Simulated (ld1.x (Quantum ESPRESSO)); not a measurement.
**Pseudopotential generation for strontium (Sr): PAW, LDA (PZ), scalar-relativistic.**

Sr, PAW, made with ld1.x (Quantum ESPRESSO) 7.5 (LDA (PZ), scalar-relativistic). Core [Ar] 3d10, reference 4s2 4p6 4d0 5s2 5p0. Waves: 4s (bound): rcut 1.75, rcutus 1.90 bohr; 5s (bound): rcut 1.75, rcutus 1.90 bohr; 4p (bound): rcut 2.90, rcutus 3.15 bohr; 5p (bound, empty): rcut 2.90, rcutus 3.15 bohr; 4d (bound, empty): rcut 3.40, rcutus 4.15 bohr; 4d channel at -0.16 Ry: rcut 3.40, rcutus 4.15 bohr. Local part: all-electron potential smoothed inside 1.95 bohr (lloc = -1). Core correction: Bessel-smoothed model core inside 1.10 bohr. Augmentation charge: BESSEL, radius 1.50 bohr.

All-electron outer shells of the reference configuration (LDA (PZ), scalar-relativistic, ld1.x):

| shell | level (eV) | outermost node (bohr) | outermost maximum (bohr) |
| --- | --- | --- | --- |
| 3p | -255.74 | 0.19 | 0.43 |
| 3d | -128.23 | – | 0.38 |
| 4s | -40.91 | 0.59 | 1.19 |
| 4p | -22.85 | 0.61 | 1.32 |
| 5s | -3.64 | 1.65 | 3.62 |
| 4d | -1.41 | 0.65 | 2.14 |
| 5p | -1.32 | 1.96 | 4.83 |

What the tests gave:

* Configuration tests: test run stopped at test 5 of 9 (negative rho)
* Lowest eigenvalue of the overlap operator: -1.10 (p channel); it is negative, so in a basis up to 400 Ry S is not positive definite and the file is unfit for use

The ghost test of this file was not conclusive. Its overlap operator is not positive definite in a basis up to 400 Ry (lowest eigenvalue p -1.10), so the file is unfit for use: the generalised eigenproblem breaks down once the basis is large enough, and its test numbers describe a broken file.

Generation and tests took about 2.3 s on one core of a shared server CPU.
